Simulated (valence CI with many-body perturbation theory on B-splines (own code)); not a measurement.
# Hyperfine factors and g values of Rg⁷²⁺

Computed by relativistic CI+MBPT: three valence electrons over a frozen Dirac-Fock core [Kr], radial functions for each j: 7 s, 7 p, 8 d, 6 f, 4 g, 1 h, with the one-electron correlation potential Σ1 (screened to all orders), the two-electron term Σ2, the three-electron term Σ3, Breit, model QED; selected single and double excitations, second order for the rest, scaled by the run's own slope (own B-spline code, finite nucleus).

The last digits are not significant, and no measured levels were compared; by estimate large intervals hold to a few tenths of a per cent, small ones and those within an open d or f shell to about a per cent. Excitations out of the core, of the other parity, are not computed and may begin above about 247 eV (a cautious bound); beyond it only levels of the ground parity were kept, without lifetimes. The start configuration was taken from a lighter ion of the sequence.

A/g_I is the dipole constant over the nuclear g factor μ/I (μ in nuclear magnetons, uniformly magnetised nucleus), B/Q the quadrupole constant per barn. Both hold the static response of the core; the bare values leave it out. Large factors of s and p1/2 electrons are usually good to 5 to 10 %; those of open d and f shells near neutrality can be off by tens of per cent, and small factors of p3/2, d and f electrons come from cancelling terms and can be off by a factor of two or in sign, in half-filled shells by more. B is blank for J = 1/2, where it vanishes, and for nearly pure S terms. Energies count from the lowest level.

Levels are named by their leading jj configuration (3d3/2^4 stands for four electrons in 3d with j = 3/2), which in mixed levels can hold well under half, so a name can repeat and another be missing. Letters in brackets count levels of one name in rising energy.

```
                    Level  E (eV)      g  A/g_I (MHz)  A/g_I bare  B/Q (MHz/b)  B/Q bare
          (4d3/2^3) J=3/2    0.00  0.765       151000      150000      -124000   -120000
(4d3/2^2 4d5/2) J=5/2 [a]  147.04  1.059        81000       82600       -69700    -68100
    (4d3/2^2 4d5/2) J=3/2  150.66  1.142        63200       65700       -12200    -11700
    (4d3/2^2 4d5/2) J=9/2  154.02  1.015        94200       95500       118000    112000
    (4d3/2^2 4d5/2) J=7/2  154.62  1.024        91200       92500        51400     49000
    (4d3/2^2 4d5/2) J=1/2  154.63  1.753       -84500      -75900                       
(4d3/2^2 4d5/2) J=5/2 [b]  171.72  1.186        53100       56100       198000    190000
(4d3/2 4d5/2^2) J=7/2 [a]  299.95  1.142        60200       62500       -30800    -30200
    (4d3/2 4d5/2^2) J=9/2  303.82  1.122        67200       69400        18800     16900
(4d3/2 4d5/2^2) J=3/2 [a]  306.75  1.082        78900       80800      -104000   -100000
(4d3/2 4d5/2^2) J=5/2 [a]  308.88  1.341         9680       13800       110000    105000
    (4d3/2 4d5/2^2) J=1/2  308.95  1.560       -47800      -41700                       
   (4d3/2 4d5/2^2) J=11/2  310.18  1.078        77500       79300       224000    215000
(4d3/2 4d5/2^2) J=7/2 [b]  315.94  1.066        81700       83500        49700     48600
(4d3/2 4d5/2^2) J=5/2 [b]  316.60  1.059        85100       86900       -38100    -36700
(4d3/2 4d5/2^2) J=3/2 [b]  330.62  0.836       140000      139000       154000    149000
          (4d5/2^3) J=9/2  456.95  1.178        50900       53600         4610      4480
          (4d5/2^3) J=3/2  465.89  1.176        51100       53800         1380      1290
          (4d5/2^3) J=5/2  472.55  1.178        51000       53600         4210      4070
```

The run behind this took 26 s (wall time) on one thread of Intel Xeon at 2.3 GHz. The host was shared with other jobs, which can slow a run.
